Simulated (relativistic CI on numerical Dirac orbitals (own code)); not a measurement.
# Energy levels of Rn XXXIX

These numbers are calculated, not measured: Dirac-Coulomb-Breit CI, orbitals from a KLI potential per configuration, model QED, unscaled Slater integrals (own radial code, finite nucleus).

Configurations in the expansion (outside the closed core [Ar] 3d10): 4s2 4p6 4d10 4f2, 4s2 4p6 4d9 4f3, 4s2 4p6 4d10 4f 5s, 4s2 4p5 4d10 4f3, 4s2 4p6 4d10 4f 5p, 4s2 4p6 4d10 5s2, 4s 4p6 4d10 4f3, 4s2 4p6 4d10 5s 5p, 4s2 4p6 4d10 4f 5d, 4s2 4p6 4d9 4f2 5s, 4s2 4p6 4d10 5p2, 4s2 4p6 4d10 5s 5d, 4s2 4p6 4d9 4f 5s2, 4s2 4p6 4d10 4f 5f, 4s2 4p6 4d9 4f2 5p, 4s2 4p6 4d10 5p 5d. Levels of other configurations are missing.

The lowest level is 4s2 4p6 4d10 4f2 3H_4, with 83 % of that term; Hund's rules for 4s2 4p6 4d10 4f2 give 3H with J = 4, in agreement.

```csv
No.,Configuration,Term,J,E (cm⁻¹),%,Landé g,Lifetime (s),jj configuration (%)
1,4s2 4p6 4d10 4f2,3H,4,0,83,0.833,,4f5/2^2 (99)
2,4s2 4p6 4d10 4f2,3F,2,30469,77,0.749,1.06e+02,4f5/2^2 (94)
3,4s2 4p6 4d10 4f2,3H,5,74396,100,1.028,1.11e-04,4f5/2 4f7/2 (100)
4,4s2 4p6 4d10 4f2,1G,4,91633,45,1.067,3.05e-04,4f5/2 4f7/2 (99)
5,4s2 4p6 4d10 4f2,3F,3,93267,100,1.078,1.93e-04,4f5/2 4f7/2 (100)
6,4s2 4p6 4d10 4f2,3P,0,114785,83,,1.90e-01,4f5/2^2 (92)
7,4s2 4p6 4d10 4f2,3H,6,122914,69,1.109,5.69e-04,4f5/2 4f7/2 (69)
8,4s2 4p6 4d10 4f2,3P,2,138227,44,1.155,1.49e-04,4f5/2 4f7/2 (91)
9,4s2 4p6 4d10 4f2,3P,1,161270,100,1.496,3.73e-04,4f5/2 4f7/2 (100)
10,4s2 4p6 4d10 4f2,3F,4,173581,58,1.135,8.11e-05,4f7/2^2 (100)
11,4s2 4p6 4d10 4f2,1I,6,183243,69,1.047,9.52e-05,4f7/2^2 (69)
12,4s2 4p6 4d10 4f2,3P,2,224769,53,1.247,7.30e-05,4f7/2^2 (96)
13,4s2 4p6 4d10 4f2,1S,0,324200,83,,2.55e-05,4f7/2^2 (92)
14,4s2 4p6 4d9 4f3,5H°,4,2072265,34,0.927,1.73e-09,4d5/2^5 4f5/2^3 (89)
15,4s2 4p6 4d9 4f3,5H°,3,2072332,44,0.719,5.50e-09,4d5/2^5 4f5/2^3 (82)
16,4s2 4p6 4d9 4f3,5G°,2,2079951,82,0.393,3.75e-09,4d5/2^5 4f5/2^3 (81)
17,4s2 4p6 4d9 4f3,5I°,5,2092912,27,0.952,2.35e-09,4d5/2^5 4f5/2^3 (85)
18,4s2 4p6 4d9 4f3,3D°,2,2109071,25,1.170,1.62e-09,4d5/2^5 4f5/2^3 (87)
19,4s2 4p6 4d9 4f3,5K°,6,2113040,27,0.944,1.40e-08,4d5/2^5 4f5/2^3 (89)
20,4s2 4p6 4d9 4f3,3L°,7,2113634,36,0.940,1.85e-08,4d5/2^5 4f5/2^3 (90)
21,4s2 4p6 4d9 4f3,5D°,1,2118735,35,1.145,7.41e-10,4d5/2^5 4f5/2^3 (83)
22,4s2 4p6 4d9 4f3,3F°,4,2136053,23,1.095,1.62e-09,4d5/2^5 4f5/2^3 (70)
23,4s2 4p6 4d9 4f3,5H°,5,2137351,37,1.084,2.21e-09,4d5/2^5 4f5/2^2 4f7/2 (84)
24,4s2 4p6 4d9 4f3,5F°,3,2144152,30,1.135,2.50e-09,4d5/2^5 4f5/2^2 4f7/2 (51)
25,4s2 4p6 4d9 4f3,5D°,0,2146585,77,,1.79e-09,4d5/2^5 4f5/2^3 (58)
26,4s2 4p6 4d9 4f3,5G°,4,2151125,35,1.078,4.74e-10,4d5/2^5 4f5/2^2 4f7/2 (72)
27,4s2 4p6 4d9 4f3,5H°,6,2153556,42,1.120,2.02e-09,4d5/2^5 4f5/2^2 4f7/2 (76)
28,4s2 4p6 4d9 4f3,5G°,3,2154743,42,0.989,2.48e-10,4d5/2^5 4f5/2^2 4f7/2 (86)
29,4s2 4p6 4d9 4f3,3H°,4,2157343,32,1.046,6.55e-10,4d5/2^5 4f5/2^2 4f7/2 (88)
30,4s2 4p6 4d9 4f3,5D°,3,2160757,27,1.175,2.73e-10,4d5/2^5 4f5/2^2 4f7/2 (54)
31,4s2 4p6 4d9 4f3,5L°,8,2162183,53,1.053,2.31e-04,4d5/2^5 4f5/2^2 4f7/2 (95)
32,4s2 4p6 4d9 4f3,5K°,7,2169348,40,1.078,4.99e-09,4d5/2^5 4f5/2^2 4f7/2 (88)
33,4s2 4p6 4d9 4f3,5D°,2,2174967,36,1.503,4.82e-10,4d5/2^5 4f5/2^2 4f7/2 (82)
34,4s2 4p6 4d9 4f3,3I°,5,2176830,27,1.044,1.67e-09,4d5/2^5 4f5/2^2 4f7/2 (94)
35,4s2 4p6 4d9 4f3,3F°,3,2177958,30,1.017,3.72e-10,4d5/2^5 4f5/2^2 4f7/2 (73)
36,4s2 4p6 4d9 4f3,5G°,5,2182502,35,1.152,5.10e-09,4d5/2^5 4f5/2^2 4f7/2 (83)
37,4s2 4p6 4d9 4f3,5G°,6,2184417,40,1.185,2.95e-09,4d5/2^5 4f5/2^2 4f7/2 (70)
38,4s2 4p6 4d9 4f3,5F°,4,2185807,22,1.087,7.44e-10,4d5/2^5 4f5/2^2 4f7/2 (87)
39,4s2 4p6 4d9 4f3,5L°,9,2187096,47,1.092,,4d5/2^5 4f5/2^2 4f7/2 (76)
40,4s2 4p6 4d9 4f3,5S°,2,2187939,25,1.282,4.26e-10,4d5/2^5 4f5/2^2 4f7/2 (90)
41,4s2 4p6 4d9 4f3,3H°,5,2189071,32,1.082,1.33e-09,4d5/2^5 4f5/2^2 4f7/2 (70)
42,4s2 4p6 4d9 4f3,5H°,7,2193722,36,1.155,2.24e-09,4d5/2^5 4f5/2^2 4f7/2 (68)
43,4s2 4p6 4d9 4f3,5G°,3,2193818,24,1.006,1.25e-10,4d5/2^5 4f5/2^3 (53)
44,4s2 4p6 4d9 4f3,5D°,4,2195035,35,1.219,3.82e-10,4d5/2^5 4f5/2^2 4f7/2 (84)
45,4s2 4p6 4d9 4f3,5P°,1,2198201,27,1.246,1.11e-10,4d5/2^5 4f5/2^2 4f7/2 (49)
46,4s2 4p6 4d9 4f3,3M°,10,2200337,44,1.101,2.70e-02,4d5/2^5 4f5/2^2 4f7/2 (79)
47,4s2 4p6 4d9 4f3,3K°,6,2201103,34,0.991,1.68e-08,4d5/2^5 4f5/2^2 4f7/2 (89)
48,4s2 4p6 4d9 4f3,5D°,1,2202123,52,1.288,3.66e-10,4d5/2^5 4f5/2^2 4f7/2 (62)
49,4s2 4p6 4d9 4f3,3I°,5,2203385,24,1.006,3.26e-10,4d5/2^5 4f5/2^2 4f7/2 (47)
50,4s2 4p6 4d9 4f3,3I°,7,2206437,34,1.064,2.02e-08,4d5/2^5 4f5/2^2 4f7/2 (92)
51,4s2 4p6 4d9 4f3,5G°,2,2207283,23,0.916,1.94e-09,4d5/2^5 4f5/2^3 (46)
52,4s2 4p6 4d9 4f3,5K°,8,2209243,27,1.117,2.51e-04,4d5/2^5 4f5/2^2 4f7/2 (72)
53,4s2 4p6 4d9 4f3,3F°,2,2210565,38,0.886,1.78e-09,4d5/2^5 4f5/2^2 4f7/2 (65)
54,4s2 4p6 4d9 4f3,3H°,6,2210702,26,1.115,1.03e-09,4d5/2^5 4f5/2^2 4f7/2 (86)
55,4s2 4p6 4d9 4f3,5D°,4,2211253,21,1.063,1.35e-10,4d5/2^5 4f5/2^2 4f7/2 (73)
56,4s2 4p6 4d9 4f3,3G°,3,2220598,25,1.110,2.60e-10,4d5/2^5 4f5/2^2 4f7/2 (81)
57,4s2 4p6 4d9 4f3,5H°,6,2222239,34,1.097,3.25e-09,4d5/2^5 4f5/2^2 4f7/2 (74)
58,4s2 4p6 4d9 4f3,3P°,0,2223300,48,,4.90e-09,4d5/2^5 4f5/2^2 4f7/2 (61)
59,4s2 4p6 4d9 4f3,3D°,2,2225134,27,1.201,1.32e-09,4d5/2^5 4f5/2^2 4f7/2 (84)
60,4s2 4p6 4d9 4f3,3H°,4,2225581,20,1.047,5.66e-10,4d5/2^5 4f5/2^3 (45)
61,4s2 4p6 4d9 4f3,3K°,8,2232858,33,1.089,2.55e-04,4d5/2^5 4f5/2^2 4f7/2 (70)
62,4s2 4p6 4d9 4f3,3F°,4,2234567,29,1.159,4.43e-10,4d5/2^5 4f5/2 4f7/2^2 (84)
63,4s2 4p6 4d9 4f3,3F°,2,2236293,36,0.922,1.56e-10,4d5/2^5 4f5/2^2 4f7/2 (85)
64,4s2 4p6 4d9 4f3,1H°,5,2237320,22,1.042,2.03e-10,4d5/2^5 4f5/2^2 4f7/2 (53)
65,4s2 4p6 4d9 4f3,3I°,6,2241740,38,1.075,6.02e-10,4d5/2^5 4f5/2 4f7/2^2 (52)
66,4s2 4p6 4d9 4f3,3G°,4,2241862,33,1.028,1.15e-10,4d5/2^5 4f5/2 4f7/2^2 (62)
67,4s2 4p6 4d9 4f3,3S°,1,2243749,29,1.617,1.35e-10,4d5/2^5 4f5/2^2 4f7/2 (69)
68,4s2 4p6 4d9 4f3,5L°,9,2244068,33,1.069,1.02e-04,4d5/2^5 4f5/2 4f7/2^2 (74)
69,4s2 4p6 4d9 4f3,3D°,1,2244933,54,0.972,1.27e-10,4d5/2^5 4f5/2^2 4f7/2 (93)
70,4s2 4p6 4d9 4f3,3G°,3,2247050,40,0.996,1.49e-10,4d5/2^5 4f5/2^2 4f7/2 (79)
```

Energies count from the lowest computed level; ° marks odd parity; lifetimes are radiative, by E1, M1, E2, M2 decay to levels of this space only; some are left blank where a channel outside the calculation adds to the decay or the decay crosses a small, uncertain gap. Filled j subshells are mostly left out of the jj labels.

The mean weight of the leading LS term, summed over parents, in these 70 levels is 42 %, and that of the leading jj configuration (from the same eigenvectors) 78 %, so jj coupling describes them better and the LS labels are nominal.

At this charge energies of transitions that change n are usually good to better than 1 %, and those within a shell (Δn = 0) to a few per cent. Terms inside the open d or f shell come out 10 to 20 % too wide with unscaled integrals.

LS names give the leading component of a level, which can be under half, so a name can repeat, a term be missing and a line seem to break the LS rules.

Cost: the calculation behind this needed 1.7 s of wall time on one thread (processor not recorded).
